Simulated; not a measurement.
Reactions of C3H8N2, SMILES `CN=C(C)N`.

Calculated with an electronic-structure code (gas phase, PBE0-D4/def2-TZVP geometries, no zero-point term in ΔE). CBS: MP2 limit from def2 TZ/QZ plus the TZ coupled-cluster correction, frozen cores. This one scheme is used for every species, atoms too. Double bonds are as drawn, so ΔE can hold a change between cis and trans. Open shells (•) are unrestricted, without spin–orbit coupling. Spin–orbit coupling would lower the free atoms: a little for C. Each species was taken in one conformer, which may not be the lowest.

| reaction | HF/CBS(def2) (kJ/mol) | CCSD(T)/CBS(def2) (kJ/mol) |
| --- | --- | --- |
| `C/N=C(\C)N` → `C/N=C\N` + `[CH2]` (triplet) | 305 | 453 |
| `C/N=C(\C)N` + `N[Si](F)(F)F` → `CN[Si](F)(F)F` + `C/N=C\N` | 51 | 58 |
| `C/N=C(\C)N` → 3 C• + 8 H• + 2 N• | 3573 | 5053 |
| `C/N=C(\C)N` + `BC(O)[SiH3]` → `BC([SiH3])OC` + `CC(=N)N` | 9 | 14 |
| `C/N=C(\C)N` + H₂ → `C/N=C\N` + CH₄ | -69 | -50 |
| `C/N=C(\C)N` + `O=C(O)O` → `COC(=O)O` + `CC(=N)N` | 1 | 14 |
| `C/N=C(\C)N` + H₂ → `C/C=N/C` + NH₃ | -61 | -43 |
| `C/N=C(\C)N` + H₂O → `C/N=C(\C)O` + NH₃ | -9 | 0 |
| `C/N=C(\C)N` + H₂O → `C/N=C(\N)O` + CH₄ | -37 | -15 |
| `C/N=C(\C)N` → `CCC(=N)N` | -34 | -31 |

Largest T1 diagnostic: 0.014, for `O=C(O)O`.

Wall-clock times of runs on species here (2 to 14 atoms): PBE0-D4/def2-TZVP relaxation (18 runs), 0.15 to 60 s each; PBE0-D4/def2-TZVP vibrational analysis (15 runs), 0.15 s to 3.1 min each. They ran on 2 to 4 threads of various AMD EPYC, Arm Neoverse and Intel Xeon processors (where recorded). Some hosts were shared with other jobs. The program was a development build.
